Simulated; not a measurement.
`B[SiH](F)BCl` + `OC(F)(F)F` → `FC(F)(F)OBCl` + `B[SiH2]F`  (cleavage of the B–Si bond)

Calculated with an electronic-structure code (gas phase, PBE0-D4/def2-TZVP geometries, no zero-point term in ΔE). CCSD(T)/CBS adds triple-zeta CCSD(T) − MP2 to the extrapolated MP2 energy (def2 sets, frozen cores). Functionals use def2-TZVPP. One conformer a species, not always the lowest.

| level | ΔE (eV) |
| --- | --- |
| PBE-D4 | -1.23 |
| r2SCAN-D4 | -1.37 |
| PBE0-D4 | -1.30 |
| ωB97M-V | -1.45 |
| r2SCAN | -1.37 |
| MP2/def2-TZVPP | -1.47 |
| CCSD(T)/def2-TZVPP | -1.43 |
| MP2/def2-QZVPP | -1.46 |

(1) What does CCSD(T)/CBS give? (Best estimate.)

Largest T1 diagnostic among the species: 0.014.

Answers

(1) The program gave: -1.40 eV. The listed levels differ from it by 0.17, 0.03, 0.10, -0.05, 0.03, -0.07, -0.03, -0.06 eV.

From PBE to PBE0 (25 % exact exchange), in def2-TZVPP and without D4, ΔE moves by −0.06 eV. In def2-TZVPP, CCSD(T) changes the Hartree–Fock value by +0.17 eV (the triples alone add +0.02 eV) and MP2 changes it by +0.13 eV.

CCSD(T)/CBS has its own doubt, a few kJ/mol and more with outer-core shells, so smaller differences from it don't rank the levels.

Wall times of runs on species here (6 to 9 atoms): PBE-D4/def2-TZVPP single point (4 runs), 1.1 to 3.2 s each; PBE0-D4/def2-TZVP vibrational analysis (3 runs), 31 to 85 s each. They ran on 2 to 4 threads of various AMD EPYC, Arm Neoverse and Intel Xeon processors (where recorded). Some hosts were shared, so the times are rough. The program was a development build.
